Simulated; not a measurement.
C₂F₅, charge +1, singlet, at a GFN2-xTB geometry (a state made from the parent by changing its charge); MP2/cc-pVDZ run with an electronic-structure code.

The program was given this input:
Input:
```yaml
crystal:
  periodic: [false, false, false]
  atoms:
    - {symbol: F, position_ang: [1.33876557, -1.30567847, -0.13426292]}
    - {symbol: C, position_ang: [0.89470768, -0.14295715, -0.05303785]}
    - {symbol: F, position_ang: [1.69231790, 0.72838281, 0.34732500]}
    - {symbol: C, position_ang: [-0.67709133, 0.14362895, -0.10956020]}
    - {symbol: F, position_ang: [-0.94545077, -0.11469569, 1.17852704]}
    - {symbol: F, position_ang: [-0.93554188, 1.38027540, -0.39666430]}
    - {symbol: F, position_ang: [-1.29516840, -0.68873192, -0.88652611]}
basis:
  gaussian:
    orbitals: cc-pVDZ
total_charge: 1
magnetization: {spin_polarized: false}
correlation: {method: mp2}
```

Q: What does the program print? Leave out banner, timings and long lists.

A: 
```
Functional definition: HF
901 factors; integrals over basis functions are off by at most 9.0e-4 eV
mean field evaluation 1: about -15572.4588 eV, gradient 6.3e1 eV
mean field evaluation 2: about -15573.1897 eV, gradient 6.4e1 eV
mean field evaluation 4: about -15580.1549 eV, gradient 4.0e0 eV
mean field evaluation 8: about -15580.2654 eV, gradient 4.0e-1 eV
mean field evaluation 16: about -15580.2661 eV, gradient 1.3e-6 eV
mean field -15580.26610441 eV, -572.5642186533 hartree, gradient 1.3e-6 eV, S^2 0.000000; 0 other end points of the search recorded, 0 dependent functions left out
7 core orbitals not correlated
reference -15580.26610441 eV, -572.5642186533 hartree; 21, 21 occupied and 70, 70 virtual orbitals, 901 factors
second order -31.95710281 eV of doubles, -0.00000000 eV of singles
Total energy: -15612.22320722 eV, -573.7386205204 hartree
```
